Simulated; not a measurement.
Species: Th63+. Configuration: [Ar] 3d9. Method: non-relativistic Kohn-Sham, LB94 model potential, spin-polarised, spherical densities, point nucleus; open shells are filled with parallel spins first (spin-orbit coupling, left out, can overturn this in heavy ions); relativity is left out, which matters for an element this heavy; computed with a radial shooting solver on a logarithmic mesh with Libxc functionals.

Normalised radial functions P(r) = r R(r), r in bohr:

r         3s down    3p up  4s down
0.001133   0.2873   0.0092   0.1762
0.001624   0.3933   0.0186   0.2412
0.002309   0.5241   0.0364   0.3214
0.003309   0.6816   0.0715   0.4179
0.004705   0.8417   0.1356   0.5157
0.006744   0.9692   0.2538   0.5929
0.009666   0.9794   0.4555   0.5969
0.01374    0.7618   0.7604   0.4591
0.0197     0.1968   1.1723   0.1056
0.02801   -0.6645   1.5572  -0.4263
0.04015   -1.4948   1.6250  -0.9143
0.05709   -1.5183   0.9471  -0.8460
0.08183   -0.1372  -0.6463   0.1295
0.1173     1.9574  -2.3393   1.2892
0.1668     2.7944  -2.7088   0.8918
0.239      1.7320  -1.5677  -1.2214
0.3399     0.4660  -0.4175  -2.1454
0.4872     0.0396  -0.0366  -0.9741
0.6927     0.0008  -0.0008  -0.1279
0.9929     0.0000  0.0000  -0.0031

3s down: eigenvalue -7814.4 eV, 2 radial nodes at r = 0.0215, 0.0838 bohr, <r> = 0.171 bohr, 90 % of the charge inside 0.247 bohr. 3p up: eigenvalue -7576.6 eV, 1 radial node at r = 0.0720 bohr, <r> = 0.161 bohr, 90 % of the charge inside 0.238 bohr. 4s down (empty): eigenvalue -4108.0 eV, 3 radial nodes at r = 0.0213, 0.0790, 0.197 bohr, <r> = 0.320 bohr, 90 % of the charge inside 0.450 bohr.

Run time: the run behind this took 0.11 s on one thread (processor not recorded).
